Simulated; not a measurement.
`Cl[SiH2][ZnH]` + `N[SiH](O)O` → `O[SiH](O)N[SiH2]Cl` + `[ZnH2]`  (cleavage of the Si–Zn bond)

Computed with an electronic-structure code on PBE0-D4/def2-TZVP structures; ΔE is electronic, products minus reactants. CBS: MP2 limit from def2 TZ/QZ plus the TZ coupled-cluster correction, frozen cores. This one scheme is used for every species. DFT in def2-TZVPP. B3LYP here is the variant with VWN-RPA as its local correlation; programs differ in this. Scalar relativity is left out up to krypton. Each species was taken in one conformer, which may not be the lowest.

| level | ΔE (kJ/mol) |
| --- | --- |
| r2SCAN-D4 | -53.8 |
| PBE0-D4 | -45.7 |
| B3LYP-D4 | -55.4 |
| B2PLYP | -51.7 |
| PBE0 | -38.5 |
| B3LYP | -42.7 |
| MP2/CBS(def2) | -58.7 |
| CCSD/CBS(def2) | -52.0 |

**Question.** What does CCSD(T)/CBS give? (Estimate.)

**Answer.** The program gave: -53.1 kJ/mol. The listed levels differ from it by -0.7, 7.4, -2.3, 1.4, 14.6, 10.4, -5.6, 1.1 kJ/mol.

Largest T1 diagnostic among the species: 0.016.

The D4 term adds −12.7 kJ/mol with B3LYP and −7.2 kJ/mol with PBE0; it sums over pairs of atoms, weighted by their polarisabilities, and B3LYP, whose exchange is more repulsive, gets the larger term. From PBE to PBE0 (25 % exact exchange), in def2-TZVPP and without D4, ΔE moves by −5.6 kJ/mol.

Wall-clock times of runs on species here (3 to 12 atoms): PBE0-D4/def2-TZVPP single point (4 runs), 0.75 to 2.6 s each on 2 threads, plus one NVIDIA H100 GPU for one of the runs; PBE0-D4/def2-TZVP vibrational analysis (3 runs), 9 s to 1.7 min each on 2 threads. They ran on AMD EPYC 7B13 or AMD EPYC 7R13 (where recorded). Some hosts and some GPUs were shared with other jobs. The program was a development build.
